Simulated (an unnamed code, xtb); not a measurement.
# Isomers of CH4F2GaN in order of energy

5 gas-phase structures of CH4F2GaN, from a drawn sample of its isomers (lower ones may exist). Each was relaxed with GFN2-xTB; where two conformers were screened, the lower at r2SCAN-D4/def2-SVP is listed:

A. a singlet given by its coordinates
B. `FC[NH][GaH][F]`, a singlet
C. `N[CH2][Ga]([F])[F]`, a singlet
D. `C[NH][Ga]([F])[F]`, a singlet
E. a singlet given by its coordinates

E (Å):

```csv
atom,x (Å),y (Å),z (Å)
C,0.2056,-0.1730,-0.7764
F,-2.3454,0.1594,-2.3695
F,-0.6144,-1.7201,-3.8647
Ga,-1.7666,-1.4796,-2.5677
N,-0.2165,-1.3037,-1.1271
H,-0.3915,0.6934,-1.0439
H,1.1267,-0.0166,-0.2164
H,0.3604,-2.1104,-0.8897
H,-2.7120,-2.6057,-2.2879
```

Close contacts (Å): C1–N5 1.26, F2–Ga4 1.75, F3–Ga4 1.75, Ga4–N5 2.12, C1–H6 1.09, C1–H7 1.09, Ga4–H9 1.50, N5–H8 1.02.

A (Å):

```xyz
9

C     2.5215    1.4006   -1.9096
F     1.8078   -1.3395   -1.9341
F     0.2980    0.4766   -0.4020
Ga    1.9249   -0.2035   -0.5811
N     1.6286    1.4745   -2.8144
H     1.6282    2.1159   -3.6070
H     0.8416    0.8229   -2.7326
H     3.3538    2.0980   -2.0091
H     2.6948   -0.6046    0.6452
```

Close contacts (Å): C1–Ga4 2.17, C1–N5 1.27, F2–Ga4 1.77, F3–Ga4 1.77, C1–H8 1.09, Ga4–H9 1.50, N5–H6 1.02, N5–H7 1.03.

Which do you expect lowest at r2SCAN-D4/def2-SVP, and how would the others follow?

Calculated order at r2SCAN-D4/def2-SVP: D (0.0), E (18.6), C (63.8), A (107.1), B (110.4) kJ/mol. Less than 1 kcal/mol parts A and B, so the order within that pair means little.

Energies above the lowest of each column, in kJ/mol; the last columns are at PBE0-D4/def2-SVP geometries and were run for some of them only (a dash: not run or not comparable):

```
structure  GFN2-xTB  HF/STO-3G  r2SCAN-D4/def2-SVP  PBE0-D4/def2-SVP  CCSD(T)/def2-SVP + ΔMP2/def2-TZVPP
        D       2.0        0.0                 0.0               0.0                                 0.0
        E       4.0      112.8                18.6              27.2                                20.2
        C       0.0      228.3                63.8              45.1                                55.1
        A      93.6      228.7               107.1                 –                                   –
        B     106.3       41.4               110.4                 –                                   –
```

CCSD(T)/def2-SVP + ΔMP2/def2-TZVPP puts D lowest of those it was run on; GFN2-xTB picks C. Flexible structures stand in one conformer each, not always the lowest. Frequencies (PBE0-D4/def2-SVP) were run for C, D, E alone. The ΔMP2 step shifts differences by up to 18.7 kJ/mol, which makes them less sure. ΔMP2 is the change of the MP2 energy from the smaller to the larger basis.

Over these structures GFN2-xTB departs from r2SCAN-D4/def2-SVP by 18.0 kJ/mol on average once a common shift is removed. The r2SCAN-D4/def2-SVP energy: about 1.7 s on a shared host (unnamed code).

Hardware for the timed runs behind this: 2 threads of Arm Neoverse V2. The machines were shared with other jobs. The unnamed code was a development build.
